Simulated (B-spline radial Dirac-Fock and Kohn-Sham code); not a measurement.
## Binding energies of Lr⁴⁰⁺

System: lawrencium as Lr⁴⁰⁺, [Kr] 4d10 4f14 5s2 5p1; nuclear rms radius 5.9465 fm (A = 266).

Method: Dirac-Fock energy differences between relaxed states, corrected for Breit and QED terms. Computed with a radial B-spline solver. Correlation and solid-state effects are left out. Energies are counted from the vacuum level.

All terms are in eV, carry their sign (relaxation lowers the binding energy) and add up to the binding energy; ⟨r⟩ is the mean radius of the orbital in the initial state.

```
  subshell  −ε (Koopmans)  relaxation    Gaunt  retardation      QED  binding energy  ⟨r⟩ (bohr)
    K (1s)       155627.8      -95.81  -795.51        77.29  -385.84        154427.9       0.011
   L1 (2s)        31757.7      -49.59  -104.13         8.58   -69.12         31543.4       0.047
L2 (2p1/2)        30782.3      -56.28  -172.99        14.52    -9.88         30557.6       0.037
L3 (2p3/2)        23940.8      -47.63  -102.07        25.98    -9.97         23807.2       0.049
   M1 (3s)         9408.2      -21.98   -22.65         2.07   -16.18          9349.4       0.123
M2 (3p1/2)         8959.4      -23.80   -36.49         2.49    -2.83          8898.8       0.115
M3 (3p3/2)         7316.8      -19.45   -21.23         5.64    -2.87          7278.9       0.136
M4 (3d3/2)         6632.3      -23.19   -16.58         1.80     0.96          6595.3       0.116
M5 (3d5/2)         6325.7      -21.84   -12.03         1.95     0.25          6294.1       0.122
   N1 (4s)         3554.5       -5.18    -6.42         0.66    -4.58          3539.0       0.263
N2 (4p1/2)         3341.9       -5.51   -10.00         0.72    -0.72          3326.4       0.260
N3 (4p3/2)         2874.1       -3.91    -5.57         1.59    -0.77          2865.5       0.296
N4 (4d3/2)         2545.0       -4.40    -3.83         0.42     0.28          2537.4       0.288
N5 (4d5/2)         2461.7       -3.95    -2.66         0.47     0.09          2455.7       0.298
N6 (4f5/2)         2033.7       -4.99    -1.20         0.07     0.30          2027.8       0.276
N7 (4f7/2)         2009.9       -4.72    -0.63         0.08     0.21          2004.9       0.281
   O1 (5s)         1727.9       -0.59    -2.26         0.24    -1.55          1723.7       0.496
 O2,3 (5p)         1535.3       -0.44    -2.43         0.48    -0.26          1532.7       0.555
```

For the deepest level, K (1s), the Breit terms make up -0.465 % of the binding energy, QED -0.250 % and orbital relaxation -0.062 %.

Spin-orbit splittings: 2p 6750.5 eV, 3p 1619.9 eV, 3d 301.2 eV, 4p 460.9 eV, 4d 81.77 eV, 4f 22.98 eV.

Going to the tabulated ground configuration of the next ion removes an electron from O2,3 (5p), computed at 1532.7 eV. NIST lists 1620 ± 80 eV as the ionisation energy of this species (theoretical), +87.35 eV from the computed value. Where a p, d or f shell is open in either ion the computed value averages over both j values and all terms, while the table refers to the lowest levels; that difference holds spin-orbit splitting (largest in heavy or highly charged ions), term energies where several electrons share open shells, and correlation, and it can reach 10 % or more.
